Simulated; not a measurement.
The numbers below are computed, except where a source is named.
All-electron atom: Fm94+ in [He] 2s2 2p2 (the NIST ground configuration).

Code: a radial shooting solver on a logarithmic mesh with Libxc functionals. Model: Dirac Kohn-Sham, BLYP, spin-unpolarised, spherical densities, finite nucleus; open shells fill j = l - 1/2 first; Fermi nuclear charge, rms radius 5.89 fm (estimated from 0.836 A^(1/3) + 0.57 fm).

Energy parts (eV):
| part | energy |
|---|---|
| total | -478801.21 |
| kinetic | 705833.86 |
| electron-nucleus | -1196344.90 |
| Hartree | 15791.49 |
| exchange-correlation | -4081.65 |

Orbitals (lengths in bohr, moments of r in powers of bohr; <r^-3> diverges for s and p1/2; r(90%) holds 90 % of the orbital's charge):
[
 {"orbital": "1s1/2", "occ.": "2", "eigenvalue (eV)": "-154903.3", "<r^4>": "1.227e-07", "r(90%)": "0.0224", "<r^2>": "0.0002042", "<r^-3>": "-", "small-component weight": "1.55e-01"},
 {"orbital": "2s1/2", "occ.": "2", "eigenvalue (eV)": "-38821.34", "<r^4>": "0.00001425", "r(90%)": "0.0767", "<r^2>": "0.002821", "<r^-3>": "-", "small-component weight": "3.90e-02"},
 {"orbital": "2p1/2", "occ.": "2", "eigenvalue (eV)": "-38341.81", "<r^4>": "7.675e-06", "r(90%)": "0.0654", "<r^2>": "0.001876", "<r^-3>": "-", "small-component weight": "3.90e-02"},
 {"orbital": "2p3/2", "occ.": "0", "eigenvalue (eV)": "-32085.76", "<r^4>": "0.00001635", "r(90%)": "0.0793", "<r^2>": "0.002911", "<r^-3>": "51980", "small-component weight": "3.24e-02"}
]

The highest occupied level is 2p1/2 at -38342 eV. Summed over all electrons, <r^2> = 0.009801 bohr^2, which gives a Langevin (diamagnetic) susceptibility term of -0.00776 x 10^-6 cm^3/mol.

Timing: the calculation behind this needed 0.03 s (wall time) on one thread (processor not recorded).
